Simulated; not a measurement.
Computed with an electronic-structure code on PBE0-D4/def2-TZVP structures; ΔE is electronic, products minus reactants. CBS: MP2 limit from def2 TZ/QZ plus the TZ coupled-cluster correction, frozen cores. This one scheme is used for every species. DFT in def2-TZVPP. One conformer a species, not always the lowest.

`NB(F)[SiH2]Cl` + CH₃SH → `CSB(N)F` + `[SiH3]Cl`  (cleavage of the B–Si bond)

`NB(F)[SiH2]Cl`:

Cartesian coordinates in Å:
```
N -0.048 1.617 0.100
B 0.572 0.487 -0.408
F 1.643 0.626 -1.204
Si -0.117 -1.369 0.034
Cl -1.774 -1.147 1.267
H -0.853 1.558 0.700
H 0.267 2.554 -0.098
H -0.560 -2.129 -1.163
H 0.870 -2.197 0.772
```

CH₃SH:

Z-matrix (Å, degrees):
```
C
S 1 1.806
H 1 1.089 2 111.5
H 1 1.089 2 111.5 3 -123.8
H 1 1.090 2 106.2 3 118.1
H 2 1.342 1 97.1 3 61.9
```

`CSB(N)F`:

Cartesian coordinates in Å:
```
C 1.790 -0.585 -0.420
S 0.778 0.156 0.883
B -0.845 0.228 0.070
N -1.966 0.743 0.723
F -0.978 -0.223 -1.186
H 1.810 0.048 -1.305
H 2.799 -0.674 -0.020
H 1.421 -1.575 -0.684
H -2.865 0.784 0.277
H -1.945 1.098 1.661
```

`[SiH3]Cl`:

Z-matrix (Å, degrees):
```
Si
Cl 1 2.054
H 1 1.481 2 108.5
H 1 1.481 2 108.5 3 -120.0
H 1 1.481 2 108.5 3 120.0
```

```csv
level,ΔE (kJ/mol)
PBE0-D4,-67.7
PBE,-63.6
```

Question: What does CCSD(T)/CBS give? (Estimate.)

Answer: the program gave: -71.1 kJ/mol. The listed levels differ from it by 3.4, 7.5 kJ/mol.

Largest T1 diagnostic among the species: 0.012.

From PBE to PBE0 (25 % exact exchange), in def2-TZVPP and without D4, ΔE moves by −4.3 kJ/mol.

CCSD(T)/CBS has its own doubt, a few kJ/mol and more with outer-core shells, so smaller differences from it don't rank the levels.

Wall times of runs on species here (5 to 10 atoms): PBE0-D4/def2-TZVPP single point (4 runs), 0.35 to 3 s each; PBE0-D4/def2-TZVP vibrational analysis (2 runs), 7.5 to 13 s each; PBE0-D4/def2-TZVP relaxation (4 runs), 2.7 to 42 s each; CCSD(T)/def2-TZVPP single point (4 runs), 1.4 s to 2.1 min each. They ran on 2 to 4 threads of Arm Neoverse V1 or Intel Xeon 6975P-C (where recorded). Some hosts were shared with other jobs. The program was a development build.
